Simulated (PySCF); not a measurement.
PySCF input:

```python
from pyscf import gto, scf, dft

mol = gto.M(
    atom='''
    F    -0.76259456    1.64911822   -0.49284179
    C    -0.68044371    0.76889691    0.52664285
    Cl   -2.01199820   -0.57034222    0.01137395
    Br    1.28999951   -0.27884651    0.03092463
    ''',
    basis='def2-tzvpd',
    charge=-1,
    spin=0,
    verbose=4,
)

mf = dft.RKS(mol, xc='tpssh').density_fit(auxbasis='def2-universal-jkfit')
mf.grids.level = 3
mf.conv_tol = 1e-9
mf.max_cycle = 100
mf.max_memory = 1500
mf.kernel()
if not mf.converged:
    mf = mf.newton()
    mf.kernel(mf.make_rdm1())
mf.analyze()
```

Problem. What final total energy does it print?

Solution. -3172.31635 Eh (TPSSh/def2-TZVPD).

It need not be the lowest isomer of its formula. Whether it binds its extra electron was not tested at this geometry.
